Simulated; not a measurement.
Isolated molecules relaxed with PBE0-D4/def2-TZVP; ΔE leaves out vibrations. CCSD(T)/CBS is the MP2 limit (def2-TZVPP, def2-QZVPP) plus CCSD(T) − MP2 in def2-TZVPP, frozen cores. DFT in def2-TZVPP. B3LYP here is the variant with VWN-RPA as its local correlation; programs differ in this. For Ge outer-core shells are correlated without core-valence functions, which leaves a few kJ/mol of doubt a bond. Scalar relativity is left out up to krypton. One conformer a species, not always the lowest.

`O[SiH2]C[SiH](O)F` + `C#[C][GeH2][F]` → `O[Si@H](F)C[Si@H](O)F` + `C#[C][GeH3]`  (redistribution)

| level | ΔE (kJ/mol) | difference from CCSD(T)/CBS |
| --- | --- | --- |
| PBE-D4 | -99.0 | 7.9 |
| r2SCAN-D4 | -105.0 | 1.9 |
| PBE0-D4 | -102.8 | 4.1 |
| B3LYP-D4 | -101.8 | 5.1 |
| ωB97X-V | -100.4 | 6.5 |
| ωB97M-V | -104.8 | 2.1 |
| B2PLYP | -101.9 | 5.0 |
| PBE | -98.6 | 8.3 |
| r2SCAN | -104.8 | 2.1 |
| PBE0 | -102.5 | 4.4 |
| B3LYP | -101.2 | 5.7 |
| HF/def2-TZVPP | -101.1 | 5.8 |
| MP2/def2-TZVPP | -103.6 | 3.3 |
| SCS-MP2/def2-TZVPP | -99.8 | 7.1 |
| CCSD/def2-TZVPP | -104.1 | 2.8 |
| CCSD(T)/def2-TZVPP | -103.3 | 3.6 |
| HF/def2-QZVPP | -101.3 | 5.6 |
| MP2/def2-QZVPP | -105.7 | 1.2 |
| SCS-MP2/def2-QZVPP | -101.6 | 5.3 |
| HF/CBS(def2) | -101.4 | 5.5 |
| MP2/CBS(def2) | -107.2 | -0.3 |
| CCSD/CBS(def2) | -107.7 | -0.8 |
| CCSD(T)/CBS | -106.9 | 0 |

Largest T1 diagnostic among the species: 0.013.

From PBE to PBE0 (25 % exact exchange), in def2-TZVPP and without D4, ΔE moves by −3.9 kJ/mol.

CCSD(T)/CBS has its own doubt, a few kJ/mol and more with outer-core shells, so smaller differences from it don't rank the levels.

Wall-clock times of runs on species here (7 to 13 atoms): PBE-D4/def2-TZVPP single point (4 runs), 1.6 to 4.5 s each on 2 threads, plus one NVIDIA H100 GPU for 2 of the runs; PBE0-D4/def2-TZVP vibrational analysis (2 runs), 76 to 82 s each on 2 threads. The processor was AMD EPYC 7R13 (where recorded). Some hosts and some GPUs were shared, so the times are rough. The program was a development build.
